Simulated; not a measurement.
Calculated with an electronic-structure code (gas phase, PBE0-D4/def2-TZVP geometries, no zero-point term in ΔE). CCSD(T)/CBS is the MP2 limit (def2-TZVPP, def2-QZVPP) plus CCSD(T) − MP2 in def2-TZVPP, frozen cores. This one scheme is used for every species. DFT in def2-TZVPP. B3LYP here is the variant with VWN-RPA as its local correlation; programs differ in this. Each species was taken in one conformer, which may not be the lowest.

Reaction (ligand exchange at a B–C bond): `CC(=N)BO` + CH₃SH → `CSBO` + `CC=N`

`CC(=N)BO`:

```xyz
11

C     0.926    0.008    0.971
C     0.285    0.379   -0.335
N     0.783    1.194   -1.181
B    -1.103   -0.257   -0.735
O    -1.664   -1.132    0.132
H     0.261    0.251    1.805
H     1.093   -1.072    1.021
H     1.879    0.524    1.112
H     1.682    1.561   -0.850
H    -1.637    0.026   -1.769
H    -2.505   -1.481   -0.171
```

CH₃SH:

Cartesian coordinates in Å:
```
C 0.443 -0.210 -0.031
S -0.817 0.855 0.703
H 0.127 -1.253 -0.045
H 1.323 -0.123 0.605
H 0.707 0.117 -1.036
H -1.783 0.614 -0.196
```

`CSBO`:

Cartesian coordinates in Å:
```
C 0.870 -1.391 -0.031
S -0.848 -0.827 -0.109
B -0.671 0.952 0.016
O -1.798 1.706 -0.011
H 1.541 -0.539 0.071
H 0.992 -2.053 0.826
H 1.112 -1.936 -0.942
H 0.422 1.441 0.120
H -1.621 2.646 0.060
```

`CC=N`:

```xyz
8

C    -0.038   -0.164    0.802
C     0.375   -0.104   -0.631
N    -0.195    0.505   -1.579
H     0.759    0.226    1.443
H    -0.950    0.409    0.982
H    -0.205   -1.202    1.106
H     1.285   -0.660   -0.882
H    -1.031    0.990   -1.242
```

**Question.** Is it downhill or uphill in electronic energy at CCSD(T)/CBS, and by how much? (Best estimate.)

**Answer.** Computed: Downhill: ΔE = -16.0 kcal/mol.

**Question.** What do these levels give: PBE-D4, r2SCAN-D4, B3LYP-D4, ωB97M-V, B2PLYP, PBE, PBE0, MP2/def2-TZVPP, CCSD/def2-TZVPP, HF/def2-QZVPP, SCS-MP2/def2-QZVPP, HF/CBS(def2)? (An estimate is asked.)

**Answer.** The calculation gave: PBE-D4 -17.7, r2SCAN-D4 -17.8, B3LYP-D4 -16.4, ωB97M-V -16.2, B2PLYP -16.6, PBE -17.9, PBE0 -17.6, MP2/def2-TZVPP -17.0, CCSD/def2-TZVPP -15.6, HF/def2-QZVPP -15.2, SCS-MP2/def2-QZVPP -16.1, HF/CBS(def2) -15.2 kcal/mol.

Largest T1 diagnostic among the species: 0.013.

Wall times of runs on species here (6 to 11 atoms): PBE-D4/def2-TZVPP single point (4 runs), 0.4 to 2.3 s each on 2 to 4 threads; B3LYP-D4/def2-TZVPP single point (4 runs), 0.5 to 3.5 s each on 2 to 4 threads; r2SCAN-D4/def2-TZVPP single point (4 runs), 0.65 to 4.3 s each on 2 to 4 threads; CCSD(T)/def2-QZVPP single point, 14 s on 4 threads; PBE0-D4/def2-TZVP relaxation (4 runs), 2.7 to 72 s each on 2 to 4 threads; CCSD(T)/def2-TZVPP single point (4 runs), 1.4 s to 1.9 min each on 2 to 4 threads. They ran on various Arm Neoverse and Intel Xeon processors (where recorded). Some hosts were shared with other jobs. The program was a development build.
